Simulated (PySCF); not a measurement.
B(H)(Cl)2(HNMe2) (C2H8BCl2N), SMILES CNC.ClBCl (of its parts, which are bonded in the computed structure), neutral, multiplicity 1. Atoms are numbered in the order given.

```xyz
14

B      0.7371     0.0654     0.0722
H      1.8175    -0.4647    -0.0759
Cl     0.5908     0.8563     1.7318
Cl     0.3063     1.1799    -1.3275
C     -0.1710    -2.0331    -1.0839
N     -0.3554    -1.1433     0.0738
C     -1.7533    -0.6959     0.2151
H     -0.8796    -2.8726    -1.0431
H     -0.3355    -1.4436    -1.9949
H      0.8604    -2.4056    -1.0883
H     -0.1072    -1.6572     0.9239
H     -2.4250    -1.5626     0.2882
H     -2.0077    -0.0867    -0.6607
H     -1.8259    -0.0718     1.1137
```

Geometry optimised at PBE0-D3(BJ)/def2-SVP. The structure was generated by enumeration; whether it is a known compound was not checked.

Two levels are set side by side: PBE/pcSseg-1 (PySCF) and HF/pcSseg-1 (PySCF). GIAO shifts against BF3 (¹¹B), HCl (³⁵Cl), NH3 (¹⁵N), TMS (¹H), TMS (¹³C) at the same level; non-relativistic, no solvent, atoms listed together averaged. Without spin–orbit terms, shifts of atoms bonded to Cl or Br come out too high at both levels. Differences are taken from unrounded values.

```
quantity             PBE
------------------  ----
δ(¹¹B) of B1 (ppm)  -9.4
δ(¹H) of H2 (ppm)   4.40
δ(¹⁵N) of N6 (ppm)  83.4
δ(¹H) of H11 (ppm)  2.83
```

Problem. These are the PBE values. What does HF give? (Estimate from the structure and the level; the computed values follow.)

Solution. 
```
quantity              HF  PBE minus HF
------------------  ----  ------------
δ(¹¹B) of B1 (ppm)  -9.5           0.1
δ(¹H) of H2 (ppm)   3.77          0.63
δ(¹⁵N) of N6 (ppm)  53.1          30.3
δ(¹H) of H11 (ppm)  2.38          0.46
```

Rough cost on one machine, each run with all the roots and properties that it gave: HF against PBE within a factor of 2.
